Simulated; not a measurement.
Results of a calculation; reference values are marked as such.
Coulomb parameter of the 5f shell of the mendelevium ion Md3+ in the model configuration [Rn] 5f10.5 7p1.5, as a second difference U = [E(n + 0.5) + E(n - 0.5) - 2 E(n)] / (0.5)^2 with all orbitals relaxed. "Bare": the charge of the atom changes with n. "Screened": the 7p shell takes up the change at fixed total charge, which measures U(5f,5f) + U(7p,7p) - 2 U(5f,7p). Code: a radial shooting solver on a logarithmic mesh with Libxc functionals. Model: Dirac Kohn-Sham, BLYP, spin-unpolarised, spherical densities, finite nucleus; open shells are shared between the two j in proportion to 2j + 1; Fermi nuclear charge, rms radius 5.89 fm (estimated from 0.836 A^(1/3) + 0.57 fm).

| case | configuration | E - E(n) (eV) |
|---|---|---|
| start | [Rn] 5f10.5 7p1.5 | 0.000 |
| bare +0.5 | [Rn] 5f11 7p1.5 | -21.938 |
| bare -0.5 | [Rn] 5f10 7p1.5 | 26.166 |
| screened +0.5 | [Rn] 5f11 7p1 | -12.641 |
| screened -0.5 | [Rn] 5f10 7p2 | 14.367 |

U(bare) = 16.914 eV, U(screened by 7p) = 6.902 eV.

Run times: 5 timed runs behind this took 0.28 to 0.3 s of wall time each (median 0.29 s), on one thread (processor not recorded).
